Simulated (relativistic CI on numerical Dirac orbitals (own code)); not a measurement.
## Ts47+: q coefficients and field-shift factors

Method of calculation: Dirac-Coulomb-Breit CI, separate exchange-only KLI orbitals for each configuration, derivatives by finite differences, unscaled Slater integrals, QED left out (own radial code, finite nucleus).

Configuration list (outside the closed core [Kr] 4d10 4f14 5s2): 5p6 5d2, 5p6 5d 5f, 5p5 5d3, 5p6 5f2, 5p6 5d 6s, 5p6 5f 6s, 5p6 5d 6p. Double excitations out of closed p, d and f shells are left out; levels of such configurations are missing from the list, as are those of other unlisted configurations, and high levels can miss mixing partners.

With x = (α/α₀)² − 1 an excitation energy changes as ω = ω₀ + qx; K = 2q/ω₀ is the relative enhancement. Terms are leading LS components, so labels can repeat. The field-shift factor is F = δν/δ⟨r²⟩ for the transition from the lowest level.

Lowest level 5p6 5d2 3F_2.

| Level | ω₀ (cm⁻¹) | q (cm⁻¹) | K | F (GHz/fm²) |
| --- | --- | --- | --- | --- |
| 5p6 5d2 3P_0 | 65289 | 4504 | 0.138 | 9.02 |
| 5p6 5d2 3F_3 | 423788 | 443200 | 2.09 | 252 |
| 5p6 5d2 3P_2 | 452315 | 442600 | 1.96 | 258 |
| 5p6 5d2 3P_1 | 463081 | 444100 | 1.92 | 258 |
| 5p6 5d2 1G_4 | 467102 | 444000 | 1.9 | 258 |
| 5p6 5d2 3F_4 | 871467 | 885800 | 2.03 | 509 |
| 5p6 5d2 1D_2 | 893561 | 886600 | 1.98 | 517 |
| 5p6 5d2 1S_0 | 957298 | 884600 | 1.85 | 520 |
| 5p5 5d3 3D°_2 | 1479219 | 121400 | 0.164 | 470 |
| 5p5 5d3 5D°_1 | 1500219 | 130900 | 0.174 | 477 |
| 5p5 5d3 3P°_0 | 1504016 | 119900 | 0.159 | 473 |
| 5p5 5d3 3F°_3 | 1518083 | 120000 | 0.158 | 473 |
| 5p5 5d3 5F°_3 | 1867675 | 560400 | 0.6 | 720 |
| 5p5 5d3 5S°_2 | 1886934 | 561500 | 0.595 | 720 |
| 5p5 5d3 5G°_4 | 1890578 | 561200 | 0.594 | 723 |
| 5p5 5d3 5D°_2 | 1907260 | 567700 | 0.595 | 724 |
| 5p5 5d3 5D°_1 | 1908863 | 562000 | 0.589 | 716 |
| 5p5 5d3 5D°_0 | 1918249 | 562700 | 0.587 | 719 |
| 5p5 5d3 3G°_5 | 1920741 | 561400 | 0.585 | 727 |
| 5p5 5d3 3G°_3 | 1921744 | 563300 | 0.586 | 725 |
| 5p5 5d3 3F°_4 | 1921779 | 559900 | 0.583 | 725 |
| 5p5 5d3 3H°_6 | 1925774 | 556900 | 0.578 | 727 |
| 5p5 5d3 3G°_4 | 1948366 | 560500 | 0.575 | 728 |

At this charge energies of transitions that change n are usually good to better than 1 %, and those within a shell (Δn = 0) to a few per cent.
